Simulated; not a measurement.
Reactions of C$_{3}$H$_{8}$GaN, SMILES `CN=[C](C)[GaH2]`.

Program: an electronic-structure code. Geometries: PBE0-D4/def2-TZVP. ΔE: electronic, gas phase. CCSD(T)/CBS is the MP2 limit (def2-TZVPP, def2-QZVPP) plus CCSD(T) − MP2 in def2-TZVPP, frozen cores. This one scheme is used for every species, atoms too. Double bonds are as drawn, so ΔE can hold a change between cis and trans. Functionals use def2-TZVPP. B3LYP here is the variant with VWN-RPA as its local correlation; programs differ in this. No spin–orbit coupling; open shells (•) take unrestricted orbitals. Spin–orbit coupling would lower the free atoms: a little for C; clearly for Ga. For As, Ga outer-core shells are correlated without core-valence functions, so the limit isn't a true one: a few kJ/mol of doubt a bond, and 10 to 20 or more in all where bonds break to atoms. Scalar relativity is left out up to krypton. One conformer a species, not always the lowest. Close contacts that the SMILES don't draw, and that count in the energies: Ga···O 2.21 Å in `OB[NH][GaH2]`; Ga···O 2.20 Å in `O[Si](O)(O)[O][GaH2]`.

```
                                                                 reaction  ωB97M-V (kJ/mol)  B3LYP-D4 (kJ/mol)  HF/CBS(def2) (kJ/mol)
                      `C/N=[C](\C)[GaH2]` + H₂O → `C/N=C(\C)O` + `[GaH3]`               -23                -17                    -36
                 `C/N=[C](\C)[GaH2]` + `CCN` → `CC[NH][GaH2]` + `C/C=N/C`               -89                -92                    -99
              `C/N=[C](\C)[GaH2]` + `[AsH3]` → `[GaH2][AsH2]` + `C/C=N/C`               -96                -96                   -110
                   `C/N=[C](\C)[GaH2]` + CH₃OH → `C[O][GaH2]` + `C/C=N/C`              -101               -103                   -118
                 `C/N=[C](\C)[GaH2]` + `NBO` → `OB[NH][GaH2]` + `C/C=N/C`               -72                -64                    -82
                             `C/N=[C](\C)[GaH2]` → 3 C• + Ga• + 8 H• + N•              4645               4644                   3339
                `C/N=[C](\C)[GaH2]` + `CNC` → `C[N](C)[GaH2]` + `C/C=N/C`               -87                -91                    -91
                      `C/N=[C](\C)[GaH2]` + H₂S → `C/N=C(\C)S` + `[GaH3]`                 0                  1                      2
`C/N=[C](\C)[GaH2]` + `O[Si](O)(O)O` → `O[Si](O)(O)[O][GaH2]` + `C/C=N/C`              -130               -125                   -139
```

Question: Give the CCSD(T)/CBS values in the same order. (An estimate is asked.)

Answer: the program gave: -2, -92, -94, -98, -72, 4637, -92, 9, -127 kJ/mol.

Largest T1 diagnostic: 0.015, for `C[O][GaH2]`.

Wall times of runs on species here (3 to 13 atoms): PBE0-D4/def2-TZVPP single point (19 runs), 0.2 to 14 s each on 2 to 4 threads, plus one NVIDIA H100 GPU for 2 of the runs; wB97M-V/def2-TZVPP single point (19 runs), 0.55 to 19 s each on 2 to 4 threads, plus one NVIDIA H100 GPU for 2 of the runs; CCSD(T)/def2-TZVPP single point (19 runs), 0.3 s to 3.8 min each on 2 to 4 threads, plus one NVIDIA H100 GPU for 3 of the runs; PBE0-D4/def2-TZVP vibrational analysis (17 runs), 0.8 s to 5.7 min each on 2 to 4 threads, plus one NVIDIA H100 GPU for one of the runs. They ran on various AMD EPYC, Arm Neoverse and Intel Xeon processors (where recorded). Some hosts and some GPUs were shared, so the times are rough. The program was a development build.
